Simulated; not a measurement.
P3+, configuration [Ne] 3s2 (the NIST ground configuration). All-electron calculation, non-relativistic Kohn-Sham, r2SCAN, spin-polarised, spherical densities, point nucleus; meta-GGA in the generalised Kohn-Sham scheme. Program: a radial shooting solver on a logarithmic mesh with Libxc functionals.

Local quantities along the radius. ELF = 1/(1 + alpha^2) is the electron localisation function; alpha = (tau - tau_W)/tau_unif compares the Pauli kinetic energy density with that of the uniform gas (summed over spins).

```
   r/bohr * ELF (the largest magnitude, 1, reaches the edge; | marks zero)
 0.004781 |                                                      *
  0.00539 |                                                      *
 0.006029 |                                                      *
 0.006798 |                                                      *
 0.007665 |                                                      *
 0.008642 |                                                      *
 0.009744 |                                                      *
  0.01099 |                                                      *
  0.01239 |                                                      *
  0.01397 |                                                      *
  0.01575 |                                                      *
  0.01761 |                                                      *
  0.01986 |                                                      *
  0.02239 |                                                      *
  0.02525 |                                                      *
  0.02846 |                                                      *
  0.03209 |                                                      *
  0.03618 |                                                      *
   0.0408 |                                                      *
    0.046 |                                                      *
  0.05145 |                                                      *
  0.05801 |                                                      *
  0.06541 |                                                     *
  0.07375 |                                                     *
  0.08315 |                                                   *
  0.09375 |                                                *
   0.1057 |                                          *
   0.1192 |                                 *
   0.1344 |                      *
   0.1503 |               *
   0.1695 |           *
   0.1911 |           *
   0.2154 |               *
   0.2429 |                      *
   0.2739 |                               *
   0.3088 |                                       *
   0.3482 |                                           *
   0.3925 |                                              *
   0.4391 |                                               *
    0.495 |                                               *
   0.5582 |                                              *
   0.6293 |                                          *
   0.7096 |                                   *
      0.8 |                     *
    0.902 |        *
    1.017 |    *
    1.147 |    *
    1.283 |            *
    1.446 |                                  *
     1.63 |                                                 *
    1.838 |                                                     *
    2.073 |                                                      *
    2.337 |                                                      *
    2.635 |                                                      *
    2.971 |                                                      *
     3.35 |                                                      *
    3.747 |                                                      *
    4.224 |                                                      *
    4.763 |                                                      *
     5.37 |                                                      *
```

On this mesh the ELF has minima near r = 0.17, 1.0 bohr, which separate the shells, and maxima near 0.50 (0.87).

The calculation behind this took 0.15 s of wall time on one thread of Arm Neoverse N1. The host was shared, so the time is rough.
